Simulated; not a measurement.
**A relaxation, step by step**

CH$_{4}$BF$_{2}$N, singlet, PBE0-D4/def2-TZVP. Settings:

```yaml
hamiltonian: {xc: pbe0, dispersion: d4}
relax: {f_tol: 0.005, max_steps: 200}
```

Start, a step off a saddle point along its unstable mode:

```xyz
9
angstrom
B -0.6738 -0.6560 0.8572
F -1.5263 -1.6475 -1.1690
N 0.0080 -0.0176 0.0601
C 0.9735 1.0050 -0.0325
H -0.9970 -1.1153 -1.1736
F -1.4741 -1.4103 1.6019
H 1.2322 1.3094 0.9768
H 1.8727 0.6662 -0.5454
H 0.5847 1.8660 -0.5755
```

| step | energy less the last (meV) | largest force component (eV/Å) |
| --- | --- | --- |
| 1 | 1855.1 | 14.686 |
| 2 | 183.3 | 0.891 |
| 3 | 149.8 | 1.147 |
| 4 | 98.7 | 0.735 |
| 5 | 41.1 | 0.436 |
| 6 | 18.5 | 0.360 |
| 7 | 13.9 | 0.510 |
| 8 | 4.0 | 0.146 |
| 9 | 3.1 | 0.141 |
| 10 | 1.6 | 0.128 |
| 11 | 0.2 | 0.027 |
| 12 | 0.2 | 0.092 |
| 13 | 0.0 | 0.015 |
| 14 | 0.0 | 0.009 |
| 15 | 0.0 | 0.005 |
| 16 | 0.0 | 0.002 |

Step 3, positions (Å) and forces (eV/Å):

```
atom       x       y       z      Fx      Fy      Fz
  B1  -0.705  -0.673   0.984  -0.167  -0.165  -0.075
  F2  -1.579  -1.734  -1.455   1.076   1.147   0.407
  N3  -0.007  -0.012   0.173  -0.020   0.023   0.401
  C4   0.972   1.007  -0.017   0.011  -0.018  -0.227
  H5  -0.941  -1.054  -1.180  -0.952  -1.020  -0.358
  F6  -1.468  -1.402   1.724   0.146   0.127  -0.111
  H7   1.333   1.403   0.938  -0.037  -0.043  -0.068
  H8   1.834   0.624  -0.572  -0.034  -0.026   0.020
  H9   0.561   1.840  -0.595  -0.023  -0.025   0.012
```

Step 9, positions (Å) and forces (eV/Å):

```
atom       x       y       z      Fx      Fy      Fz
  B1  -0.763  -0.724   1.234   0.054   0.053  -0.031
  F2  -1.097  -1.230  -1.804  -0.014  -0.019  -0.096
  N3  -0.057  -0.038   0.474  -0.137  -0.141   0.113
  C4   0.856   0.880  -0.089   0.114   0.113  -0.109
  H5  -0.740  -0.823  -1.037   0.004   0.009   0.088
  F6  -1.522  -1.468   1.964   0.005   0.004  -0.009
  H7   1.366   1.454   0.688  -0.006  -0.008   0.010
  H8   1.616   0.362  -0.682  -0.036   0.012   0.021
  H9   0.342   1.585  -0.749   0.015  -0.023   0.013
```

Step 12, positions (Å) and forces (eV/Å):

```json
{"atom": "B1", "x": "-0.762", "y": "-0.725", "z": "1.281", "Fx": "-0.006", "Fy": "-0.005", "Fz": "0.011"}
{"atom": "F2", "x": "-1.009", "y": "-1.129", "z": "-1.879", "Fx": "0.027", "Fy": "0.030", "Fz": "0.092"}
{"atom": "N3", "x": "-0.071", "y": "-0.051", "z": "0.498", "Fx": "-0.005", "Fy": "-0.006", "Fz": "-0.014"}
{"atom": "C4", "x": "0.836", "y": "0.858", "z": "-0.100", "Fx": "0.000", "Fy": "0.003", "Fz": "-0.004"}
{"atom": "H5", "x": "-0.735", "y": "-0.812", "z": "-1.036", "Fx": "-0.026", "Fy": "-0.028", "Fz": "-0.084"}
{"atom": "F6", "x": "-1.508", "y": "-1.458", "z": "2.036", "Fx": "0.009", "Fy": "0.008", "Fz": "-0.011"}
{"atom": "H7", "x": "1.350", "y": "1.451", "z": "0.659", "Fx": "0.002", "Fy": "0.002", "Fz": "0.008"}
{"atom": "H8", "x": "1.588", "y": "0.325", "z": "-0.687", "Fx": "-0.001", "Fy": "-0.001", "Fz": "0.000"}
{"atom": "H9", "x": "0.312", "y": "1.542", "z": "-0.772", "Fx": "0.000", "Fy": "-0.004", "Fz": "0.002"}
```

Last step (16):

B1  (-0.762, -0.723, 1.274)
F2  (-1.019, -1.148, -1.868)
N3  (-0.072, -0.049, 0.491)
C4  (0.838, 0.862, -0.099)
H5  (-0.737, -0.815, -1.036)
F6  (-1.509, -1.457, 2.026)
H7  (1.354, 1.447, 0.667)
H8  (1.590, 0.332, -0.689)
H9  (0.317, 1.553, -0.766)
(Å)

The run took about 56 s on 4 CPU threads of an Intel Xeon (shared host).
